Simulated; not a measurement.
Program: an electronic-structure code. Geometries: PBE0-D4/def2-TZVP. ΔE: electronic, gas phase. CCSD(T)/CBS is the MP2 limit (def2-TZVPP, def2-QZVPP) plus CCSD(T) − MP2 in def2-TZVPP, frozen cores. This one scheme is used for every species. DFT in def2-TZVPP. HSE06 is defined as in plane-wave codes. One conformer a species, not always the lowest.

Consider the formal hydrolysis of the Si–S bond: `C[Si](O)(F)S` + H₂O → `C[Si](O)(O)F` + H₂S.

(1) Is it downhill or uphill in electronic energy at CCSD(T)/CBS, and by how much? (An estimate is asked.)

(2) What do these levels give: revPBE-D4, B97M-V, HSE06-D4, PBE, LC-ωPBE, RPA@PBE/def2-TZVPP? (Best estimate.)

Largest T1 diagnostic among the species: 0.011.

Answers

(1) The calculation gave: Downhill: ΔE = -56.5 kJ/mol.

(2) The program gave: revPBE-D4 -43.6, B97M-V -60.3, HSE06-D4 -49.9, PBE -49.5, LC-ωPBE -57.9, RPA@PBE/def2-TZVPP -63.3 kJ/mol.

The D4 term adds +5.9 kJ/mol with B3LYP and +3.2 kJ/mol with PBE0; it sums over pairs of atoms, weighted by their polarisabilities, and B3LYP, whose exchange is more repulsive, gets the larger term. From BLYP to BHLYP (50 % exact exchange), in def2-TZVPP and without D4, ΔE moves by −7.8 kJ/mol. Leaving LDA and LC-ωPBE aside and taking each functional with its dispersion term where it has one, the values, not all of them listed here, spread over 22.7 kJ/mol, from CAM-B3LYP-D4 to revPBE-D4. LDA lies −5.0 kJ/mol from PBE without D4.

B3LYP here is the variant with VWN-RPA as its local correlation; programs differ in this.

Wall-clock times of runs on species here (3 to 10 atoms): revPBE-D4/def2-TZVPP single point (4 runs), 0.15 to 3.6 s each on 2 to 4 threads; PBE0-D4/def2-TZVP vibrational analysis (4 runs), 0.8 s to 2.2 min each on 2 to 4 threads, plus one NVIDIA H100 GPU for one of the runs. They ran on AMD EPYC 7R13 or Arm Neoverse V1 (where recorded). Some hosts and some GPUs were shared, so the times are rough. The program was a development build.
